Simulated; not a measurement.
Results of a calculation; reference values are marked as such.
Exchange energies: the exact (Fock) value of the Kohn-Sham orbitals and density-functional approximations, in hartree. Species: Tl+ [Hg]; Cu [Ar] 3d10 4s1; Zn [Ar] 3d10 4s2. Code: a radial shooting solver on a logarithmic mesh with Libxc functionals. Model: non-relativistic Kohn-Sham, r2SCAN, spin-polarised, spherical densities, point nucleus; meta-GGA in the generalised Kohn-Sham scheme. Every spin shell is full or empty, so the densities are truly spherical. Functionals are evaluated on that one density, not self-consistently.

| functional | Tl+ | Cu | Zn |
|---|---|---|---|
| exact | -351.947 | -65.6179 | -69.4940 |
| LDA | -338.64 | -61.908 | -65.571 |
| PW91 | -352.11 | -65.924 | -69.756 |
| AM05 | -339.32 | -62.267 | -65.936 |
| G96 | -353.57 | -66.097 | -69.940 |
| EV93 | -350.14 | -66.068 | -69.876 |
| revTPSS | -348.78 | -65.413 | -69.202 |
| SCAN | -352.14 | -65.990 | -69.837 |
| r2SCAN | -351.34 | -65.829 | -69.665 |

Run times: 3 timed runs behind this took 0.26 to 0.42 s of wall time each, on one thread (processor not recorded).
